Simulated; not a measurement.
Consider the hydrogenolysis of a C–N bond: `NC[NH][AlH2]` + H₂ → `C[NH][AlH2]` + NH₃.

Program: an electronic-structure code. Geometries: PBE0-D4/def2-TZVP. ΔE: electronic, gas phase. CCSD(T)/CBS is the MP2 limit (def2-TZVPP, def2-QZVPP) plus CCSD(T) − MP2 in def2-TZVPP, frozen cores. This one scheme is used for every species. DFT in def2-TZVPP. One conformer a species, not always the lowest.

| level | ΔE (kcal/mol) | difference from CCSD(T)/CBS |
| --- | --- | --- |
| LDA (SPW92) | -15.2 | 2.8 |
| PBE-D4 | -16.8 | 1.2 |
| revPBE-D4 | -15.6 | 2.4 |
| r2SCAN-D4 | -17.3 | 0.7 |
| r2SCANh-D4 | -17.6 | 0.4 |
| BHLYP-D4 | -18.7 | -0.7 |
| ωB97X-V | -17.4 | 0.6 |
| PBE0 | -18.5 | -0.5 |
| RPA@PBE/def2-TZVPP | -17.3 | 0.7 |
| MP2/def2-SVP | -15.8 | 2.2 |
| CCSD(T)/def2-SVP | -16.1 | 1.9 |
| SCS-MP2/def2-TZVPP | -18.0 | 0.0 |
| CCSD(T)/def2-TZVPP | -17.8 | 0.2 |
| SCS-MP2/def2-QZVPP | -18.1 | -0.1 |
| HF/CBS(def2) | -21.2 | -3.2 |
| MP2/CBS(def2) | -17.6 | 0.4 |
| CCSD(T)/CBS | -18.0 | 0 |

**Question.** What do rigid-rotor, harmonic-oscillator terms from PBE0-D4/def2-TZVP frequencies (298.15 K, 1 bar) make of the CCSD(T)/CBS value? (An estimate is asked.)

**Answer.** Computed: ΔZPE = +4.0 kcal/mol, ΔH = -14.4 kcal/mol, ΔS = 34 J/(mol·K), ΔG = -16.8 kcal/mol.

Largest T1 diagnostic among the species: 0.012.

The D4 term adds +1.6 kcal/mol with B3LYP and +0.9 kcal/mol with PBE0; it sums over pairs of atoms, weighted by their polarisabilities, and B3LYP, whose exchange is more repulsive, gets the larger term. Leaving LDA and LC-ωPBE aside and taking each functional with its dispersion term where it has one, the values, not all of them listed here, spread over 3.3 kcal/mol, from B97M-V to revPBE-D4. LDA lies +2.5 kcal/mol from PBE without D4.

B3LYP here is the variant with VWN-RPA as its local correlation; programs differ in this.

CCSD(T)/CBS has its own doubt, a few kJ/mol and more with outer-core shells, so smaller differences from it don't rank the levels.

Wall times of runs on species here (2 to 11 atoms): revPBE-D4/def2-TZVPP single point (4 runs), 0.1 to 2.8 s each; BHLYP-D4/def2-TZVPP single point (4 runs), 0.1 to 4.1 s each; r2SCAN-D4/def2-TZVPP single point (4 runs), 0.2 to 7 s each; B97M-V/def2-TZVPP single point (4 runs), 0.15 to 14 s each; PBE0-D4/def2-TZVP relaxation (4 runs), 0.15 to 29 s each; PBE0-D4/def2-TZVP vibrational analysis (4 runs), 0.15 s to 3.2 min each. They ran on 2 threads of AMD EPYC 7R13 or Arm Neoverse V1 (where recorded). Some hosts were shared, and the program was a development build.
